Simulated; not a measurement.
Start from `N[SiH2]C(F)F` and change one atom or group to get `FC(F)I`.

PBE0-D4/def2-TZVP geometries, multiplicity 1. Each molecule was computed in one conformer, which needn't be the lowest.

Elements past krypton have def2 core potentials.  Spin–orbit coupling is left out; it splits and shifts lone-pair levels of the heavy atoms by tenths of an eV.

```
                                                                                  property  `N[SiH2]C(F)F`
ideal-gas entropy at 298 K and 1 bar (rigid rotor, harmonic PBE0-D4/def2-TZVP) / J/(mol·K)             352
                                                         LUMO energy (PBE/def2-TZVPP) / eV           -0.68
                                                     HOMO–LUMO gap (B3LYP/def2-TZVPP) / eV            7.32
                                                      HOMO–LUMO gap (PBE0/def2-TZVPP) / eV            7.81
                                                     HOMO energy (ωB97M-V/def2-TZVPP) / eV           -9.99
                                                        HOMO energy (PBE0/def2-TZVPP) / eV           -7.64
```

(1) What does the change do to each property? (Estimate.)

Results:

(1) The program gave:
| property | `FC(F)I` | shift |
| --- | --- | --- |
| ideal-gas entropy at 298 K and 1 bar (rigid rotor, harmonic PBE0-D4/def2-TZVP) / J/(mol·K) | 302 | -50 |
| LUMO energy (PBE/def2-TZVPP) / eV | -2.29 | -1.61 |
| HOMO–LUMO gap (B3LYP/def2-TZVPP) / eV | 6.04 | -1.28 |
| HOMO–LUMO gap (PBE0/def2-TZVPP) / eV | 6.56 | -1.25 |
| HOMO energy (ωB97M-V/def2-TZVPP) / eV | -10.16 | -0.17 |
| HOMO energy (PBE0/def2-TZVPP) / eV | -7.97 | -0.33 |

With PBE0 the HOMO falls by 0.33 eV and the LUMO falls by 1.58 eV, so the gap narrows by about 1.25 eV. PBE moves the HOMO by -0.58 eV and ωB97M-V by -0.17 eV. The zero-point energy changes by -112.1 kJ/mol with -15 modes. Modes under 60 cm⁻¹, often nearly free rotors, make the harmonic entropy too high.

B3LYP here is the variant with VWN-RPA as its local correlation; programs differ in this.

Positive LUMOs are unbound, so they and the gaps depend on the basis.

Wall-clock times of runs on species here (5 to 10 atoms): PBE0-D4/def2-TZVPP single point (2 runs), 1.7 to 2.3 s each; B97M-V/def2-TZVPP single point (2 runs), 4.2 to 6 s each; wB97M-V/def2-TZVPP single point (2 runs), 5.5 to 8.5 s each; PBE0-D4/def2-TZVP relaxation (2 runs), 15 to 43 s each; PBE0-D4/def2-TZVP vibrational analysis (2 runs), 48 to 98 s each. They ran on 2 to 4 threads of AMD EPYC 7B13 (where recorded). Some hosts were shared with other jobs. The program was a development build.
